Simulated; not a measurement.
Computed with an electronic-structure code on PBE0-D4/def2-TZVP structures; ΔE is electronic, products minus reactants. CBS: MP2 limit from def2 TZ/QZ plus the TZ coupled-cluster correction, frozen cores. def2 core potentials past Kr. For I outer-core shells are correlated without core-valence functions, which leaves a few kJ/mol of doubt a bond. One conformer a species, not always the lowest.

`C=C[SiH](O)O[SiH2]O` + HI → `C=C[SiH](O)I` + `O[SiH2]O`  (ligand exchange at the Si–O bond)

| species | MP2/def2-QZVPP energy (Eh) |
| --- | --- |
| `C=C[SiH](O)O[SiH2]O` | -884.61571 |
| HI | -297.92187 |
| `C=C[SiH](O)I` | -740.67707 |
| `O[SiH2]O` | -441.85028 |

Work out ΔE.

ΔE = (-740.67707) + (-441.85028) − (-884.61571) − (-297.92187) = 0.01023 Eh = +0.28 eV. CCSD(T)/CBS gives +0.35 eV.

Largest T1 diagnostic among the species: 0.012.

From PBE to PBE0 (25 % exact exchange), in def2-TZVPP and without D4, ΔE moves by +0.05 eV. In def2-TZVPP, CCSD(T) changes the Hartree–Fock value by −0.05 eV (the triples alone add −0.02 eV) and MP2 changes it by −0.16 eV. The D4 term adds +0.06 eV with B3LYP and +0.04 eV with PBE0; it sums over pairs of atoms, weighted by their polarisabilities, and B3LYP, whose exchange is more repulsive, gets the larger term.

B3LYP here is the variant with VWN-RPA as its local correlation; programs differ in this.

Wall times of runs on species here (2 to 15 atoms): PBE0-D4/def2-TZVPP single point (4 runs), 0.35 to 6.5 s each on 2 to 4 threads, plus one NVIDIA H100 GPU for one of the runs; PBE0-D4/def2-TZVP vibrational analysis (3 runs), 3.6 s to 2.5 min each on 2 to 4 threads. They ran on various AMD EPYC and Arm Neoverse processors (where recorded). Some hosts and some GPUs were shared, so the times are rough. The program was a development build.
